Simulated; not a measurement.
All-electron atom: Cl3+ in [Ne] 3s1 3p3 (not the ground configuration).

All-electron calculation, Dirac Kohn-Sham, BLYP, spin-unpolarised, spherical densities, finite nucleus; open shells are shared between the two j in proportion to 2j + 1; Fermi nuclear charge, rms radius 3.3654 fm. Program: a radial shooting solver on a logarithmic mesh with Libxc functionals.

Energy parts (hartree):
| part | energy |
|---|---|
| total | -458.28800 |
| kinetic | 460.76528 |
| electron-nucleus | -1070.73711 |
| Hartree | 178.67293 |
| exchange-correlation | -26.98911 |

Orbitals (lengths in bohr, moments of r in powers of bohr; r(90%) holds 90 % of the orbital's charge):
| orbital | occ. | eigenvalue (hartree) | r(90%) |
|---|---|---|---|
| 1s1/2 | 2 | -102.9031 | 0.162 |
| 2s1/2 | 2 | -10.97032 | 0.694 |
| 2p1/2 | 2 | -8.78136 | 0.671 |
| 2p3/2 | 4 | -8.71850 | 0.675 |
| 3s1/2 | 1 | -2.17785 | 2.06 |
| 3p1/2 | 1 | -1.67629 | 2.29 |
| 3p3/2 | 2 | -1.66934 | 2.29 |

The highest occupied level is 3p3/2 at -45.425 eV. The electron density at the nucleus is 3586 e/bohr^3. The density falls to 0.001 e/bohr^3 at r = 3.11 bohr. Summed over all electrons, <r^2> = 11.90 bohr^2, which gives a Langevin (diamagnetic) susceptibility term of -9.43 x 10^-6 cm^3/mol.

Time and hardware: the calculation behind this took 0.06 s on one thread (processor not recorded).
